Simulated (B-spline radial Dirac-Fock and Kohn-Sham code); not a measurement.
## Photoemission from Bh at 6080 eV, detector at θ = 90°, φ = 0°

System: the free bohrium atom, [Rn] 5f14 6d5 7s2 (predicted ground configuration). The computed values come from an atomic code on a B-spline grid: Dirac-Hartree-Slater photoionisation with a Latter tail; cross sections with all multipoles, angular parameters from the dipole term and its interference with E2. Thresholds are orbital energies of the model. For linearly polarised light dσ/dΩ = σ/(4π) [1 + β P₂(cos θ) + (δ + γ cos²θ) sin θ cos φ], with θ from the polarisation vector and φ the angle between the beam and the projection of the electron momentum on the plane normal to the polarisation. The dipole factor is 1 + βP₂ and the non-dipole term is the rest of the bracket. Open shells are filled statistically over j.

Input file task.json (cfg lists n, l and occupation; rrms is the nuclear radius in fm):

```json
{"items": [{
  "Z": 107,
  "q": 0,
  "cfg": [[1, 0, 2], [2, 0, 2], [2, 1, 6], [3, 0, 2], [3, 1, 6], [3, 2, 10], [4, 0, 2], [4, 1, 6], [4, 2, 10], [4, 3, 14], [5, 0, 2], [5, 1, 6], [5, 2, 10], [5, 3, 14], [6, 0, 2], [6, 1, 6], [6, 2, 5], [7, 0, 2]],
  "A": 270,
  "rrms": 5.9733,
  "do": "xps",
  "hv": [50.5, 66.0, 77.9, 116.0, 150, 266.0, 388.0, 589.0, 628.0, 692.0, 800, 1000, 1230.0, 1253.6, 1486.9, 2000, 2460.0, 2660.0, 2720.0, 3650.0, 4430.0, 5414.7, 6080.0, 8430.0, 8690.0, 10000.0, 10900.0, 11700.0, 13500.0, 15000]
}]}
```

Launch: `python xray2_run.py task.json out`

```
subshell  threshold (eV)  σ (kb)     β      γ       δ  dipole factor  non-dipole term  dσ/dΩ (kb/sr)
   3d3/2          5802.9    94.8  0.33  -0.23  -0.084          0.834           -0.084           5.65
   3d5/2          5435.1     125  0.74  -0.42  -0.068          0.629           -0.068           5.58
      4s          2505.9    4.32  1.36   1.04  -0.005          0.319           -0.005          0.108
   4p1/2          2291.1    5.29  1.55   0.49  -0.029          0.223           -0.029         0.0820
   4p3/2          1720.8    15.9  1.48   0.02  -0.002          0.259           -0.002          0.325
   4d3/2          1381.1    17.6  1.31   0.04   0.057          0.343           +0.057          0.562
   4d5/2          1284.1    23.3  1.38   0.17   0.045          0.309           +0.045          0.658
   4f5/2           835.7    9.40  1.07   0.85   0.195          0.464           +0.195          0.493
   4f7/2           807.5    11.3  1.03   0.90   0.197          0.484           +0.197          0.614
      5s           620.2    1.43  1.44   0.73  -0.009          0.280           -0.009         0.0309
   5p1/2           526.2    1.68  1.68   0.22  -0.029          0.161           -0.029         0.0176
   5p3/2           368.4    4.43  1.58  -0.03   0.001          0.210           +0.001         0.0745
   5d3/2           229.9    4.05  1.41   0.15   0.058          0.296           +0.058          0.114
   5d5/2           206.8    5.26  1.42   0.29   0.046          0.289           +0.046          0.140
   5f5/2           46.61    1.51  1.08   0.90   0.185          0.458           +0.185         0.0772
   5f7/2           42.24    1.79  1.04   0.95   0.187          0.482           +0.187         0.0951
      6s           103.3   0.334  1.46   0.65  -0.010          0.271           -0.010        0.00693
   6p1/2           71.61   0.345  1.70   0.17  -0.028          0.150           -0.028        0.00333
   6p3/2           42.37   0.763  1.60  -0.03   0.002          0.200           +0.002         0.0123
   6d3/2            8.26   0.177  1.42   0.17   0.058          0.288           +0.058        0.00487
   6d5/2            6.35   0.203  1.43   0.31   0.046          0.286           +0.046        0.00536
      7s            9.20  0.0365  1.46   0.64  -0.010          0.269           -0.010       0.000752
```
